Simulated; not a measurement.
Reactions of FH₅Si₂ (`F[SiH2][SiH3]`).

Isolated molecules relaxed with PBE0-D4/def2-TZVP; ΔE leaves out vibrations. CCSD(T)/CBS adds triple-zeta CCSD(T) − MP2 to the extrapolated MP2 energy (def2 sets, frozen cores). This one scheme is used for every species, atoms too. DFT in def2-TZVPP. No spin–orbit coupling; open shells (•) take unrestricted orbitals. Spin–orbit coupling would lower the free atoms: a little for F. For As outer-core shells are correlated without core-valence functions, so the limit isn't a true one: a few kJ/mol of doubt a bond, and 10 to 20 or more in all where bonds break to atoms. Scalar relativity is left out up to krypton. One conformer a species, not always the lowest.

| reaction | PBE-D4 (kcal/mol) | CCSD/CBS(def2) (kcal/mol) | r2SCAN-D4 (kcal/mol) | PBE0-D4 (kcal/mol) | CCSD(T)/CBS(def2) (kcal/mol) |
| --- | --- | --- | --- | --- | --- |
| `F[SiH2][SiH3]` + `[OH][Al]([OH])[Cl]` → `[OH][Al]([Cl])[O][SiH3]` + `F[SiH3]` | -20.0 | -28.2 | -25.1 | -22.6 | -27.4 |
| `F[SiH2][SiH3]` → H• + `F[SiH][SiH3]`• | 88.8 | 96.2 | 90.6 | 90.3 | 96.2 |
| `F[SiH2][SiH3]` + `O=C(O)O` → `O=C(O)O[SiH2][SiH3]` + H–F | 10.0 | 9.7 | 10.8 | 9.8 | 8.8 |
| `F[SiH2][SiH3]` + `[NH2][AlH][Cl]` → `[SiH3][NH][AlH][Cl]` + `F[SiH3]` | -8.6 | -14.1 | -11.8 | -10.3 | -13.9 |
| `F[SiH2][SiH3]` + `NC(O)=S` → `OC(=S)N[SiH3]` + `F[SiH3]` | -9.6 | -14.9 | -12.4 | -10.9 | -15.1 |
| `F[SiH2][SiH3]` + `C[AsH]C` → `C[As](C)[SiH3]` + `F[SiH3]` | -6.4 | -8.0 | -7.1 | -6.9 | -8.4 |
| `F[SiH2][SiH3]` → `F[SiH2]`• + `[SiH3]`• | 76.4 | 79.3 | 74.0 | 77.1 | 80.6 |
| `F[SiH2][SiH3]` + F• → `F[SiH][SiH3]`• + H–F | -52.2 | -44.5 | -46.9 | -45.8 | -46.2 |
| `F[SiH2][SiH3]` + CH₃OH → `CO[SiH2][SiH3]` + H–F | 8.9 | 9.0 | 9.7 | 8.7 | 8.4 |
| `F[SiH2][SiH3]` + `BC(=C)O` → `BC(=C)O[SiH2]F` + SiH₄ | -19.6 | -26.4 | -24.2 | -21.7 | -26.0 |

Largest T1 diagnostic: 0.016, for `NC(O)=S`.

Wall-clock times of runs on species here (2 to 13 atoms): PBE-D4/def2-TZVPP single point (21 runs), 0.2 to 13 s each on 2 to 4 threads, plus one NVIDIA H100 GPU for one of the runs; PBE0-D4/def2-TZVP vibrational analysis (18 runs), 1.2 s to 6.5 min each on 2 to 4 threads. They ran on various AMD EPYC, Arm Neoverse and Intel Xeon processors (where recorded). Some hosts and some GPUs were shared, so the times are rough. The program was a development build.
